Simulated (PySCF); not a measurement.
Excitations are Tamm–Dancoff values on a coarser integration grid. The basis has no diffuse functions, so Rydberg states are missing or too high.

Cartesian coordinates (Å):
```xyz
8

S     -1.4562     0.7330    -0.9750
C     -0.5796    -0.5664    -0.0619
S      0.5983    -0.0310     1.2266
S      2.0231     1.0085     0.1663
H     -2.1049     1.2453     0.0839
H     -1.2827    -1.2128     0.4645
H     -0.0586    -1.1603    -0.8101
H      2.8606    -0.0164    -0.0942
```
Charge 0, spin multiplicity 1.

Question: Estimate the LUMO, dipole moment, S1 oscillator strength, total energy and S1 excitation (TDA) that ωB97X-D3(BJ)/def2-TZVP // B3LYP-D3(BJ)/def2-TZVP (PySCF) returns for this input.

Answer: 
| Quantity | Value |
|---|---|
| LUMO | 1.31 eV |
| dipole moment | 1.52 D |
| S1 oscillator strength | 0.005 |
| total energy | -1235.2021 Ha |
| S1 excitation (TDA) | 4.97 eV |
